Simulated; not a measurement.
All-electron atom: the americium ion Am12+ in [Hg] 6p(1/2: 2, 3/2: 1) (not the ground configuration).

Calculated with a radial shooting solver on a logarithmic mesh with Libxc functionals: Dirac Kohn-Sham, PBE, spin-unpolarised, spherical densities, finite nucleus; Fermi nuclear charge, rms radius 5.9048 fm.

Energy parts (eV):
part                       energy
total                  -828844.66
kinetic                1032082.99
electron-nucleus      -2137496.39
Hartree                 290172.81
exchange-correlation    -13604.07

Orbitals (lengths in bohr, moments of r in powers of bohr):
orbital  occ.  eigenvalue (eV)      <r>
1s1/2       2        -125286.1  0.01302
2s1/2       2        -23859.32  0.05380
2p1/2       2        -23068.26  0.04333
2p3/2       4        -18574.64  0.05398
3s1/2       2        -6243.288   0.1402
3p1/2       2        -5876.393   0.1314
3p3/2       4        -4832.207   0.1505
3d3/2       4        -4246.883   0.1295
3d5/2       6        -4038.902   0.1351
4s1/2       2        -1774.684   0.3037
4p1/2       2        -1606.419   0.3013
4p3/2       4        -1329.232   0.3384
4d3/2       4        -1060.481   0.3337
4d5/2       6        -1009.979   0.3446
4f5/2       6        -656.6467   0.3303
4f7/2       8        -643.0786   0.3356
5s1/2       2        -556.0153   0.6218
5p1/2       2        -488.2118   0.6421
5p3/2       4        -417.8883   0.7155
5d3/2       4        -316.3684   0.7780
5d5/2       6        -305.2643   0.8007
6s1/2       2        -226.2203    1.216
6p1/2       2        -201.2829    1.287
6p3/2       1        -182.0461    1.410

The highest occupied level is 6p3/2 at -182.05 eV. The density falls to 0.001 e/bohr^3 at r = 2.56 bohr. Summed over all electrons, <r^2> = 24.82 bohr^2, which gives a Langevin (diamagnetic) susceptibility term of -19.7 x 10^-6 cm^3/mol. The electron density at the nucleus is 7.885e+06 e/bohr^3.

The calculation behind this took 0.23 s of wall time on one thread (processor not recorded).
